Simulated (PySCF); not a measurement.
Computed with B3LYP-D3(BJ)/def2-TZVP // BP86-D3(BJ)/def2-SVP in PySCF. Gas-phase values, no solvent. B3LYP has the VWN-RPA correlation part, as in Gaussian. 

Reference species: [Sc(NH3)6]3+ (charge +3, multiplicity 1).

```
Item                                    Value
-------------------------------------  ------
coordination number                         6
charge on the central atom (Mulliken)  1.08 e
```

Changed species: [Ir(NH3)6]3+ (M = Ir, multiplicity 1; the reference has M = Sc, multiplicity 1).

Task: Give the shifts of the coordination number and charge on the central atom (Mulliken).

Result: the coordination number is nearly the same; the charge on the central atom (Mulliken) falls by 0.35 e, to 0.73 e.
